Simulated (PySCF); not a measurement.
# C₆ coefficients of unlike pairs at PBE

Calculated with PySCF 2.14 from the dipole response of each species, C₆(A,B) = (3/π) ∫ α_A(iu) α_B(iu) du, in atomic units, from isotropic polarisabilities. For ions this is the dispersion term alone; charge-induced terms of lower order in 1/R come first.

```
species                configuration                                                                                              basis      relativity  α (bohr³)  C₆ (like pair)
     Au      [Xe] 4f14 5d10 6s1 (2S)                                                      aug-cc-pV5Z-PP with ECP60MDF (8s8p7d5f4g3h2i)  core potential      35.92           333.5
     At  [Xe] 4f14 5d10 6s2 6p5 (2P)                                                    aug-cc-pwCVQZ-PP with ECP60MDF (10s10p8d6f4g1h)  core potential      41.91           521.7
    Zr⁺            [Kr] 4d2 5s1 (4F)            aug-cc-pwCVTZ-DK with one added diffuse shell each of s, p, d, f, g type (12s11p9d5f4g)   spin-free X2C      56.96           483.1
    Au⁺          [Xe] 4f14 5d10 (1S)  aug-cc-pVTZ-PP with one added diffuse shell each of s, p, d, f, g type with ECP60MDF (7s7p6d4f3g)  core potential      14.38           107.2
```

Q: Estimate C₆ for Zr⁺ with At.

A: The integral gives 483.1. The combination rule 2 C_A C_B / (C_A α_B/α_A + C_B α_A/α_B) gives 473.5 and the geometric mean 502.0.

No spin-orbit coupling is included.

The other pairs:

| pair | C₆ |
| --- | --- |
| Au⁺, Zr⁺ | 199.4 |
| Au⁺, Au | 182.5 |
| Au⁺, At | 228.0 |
| Zr⁺, Au | 389.1 |
| At, Au | 416.2 |

Timing: 4 timed runs behind this took 9.1 to 50 s of wall time each, on 1 to 2 threads of Arm Neoverse V2. The hosts were shared, so the times are rough. Work shared with other runs, such as the integrals, isn't counted.
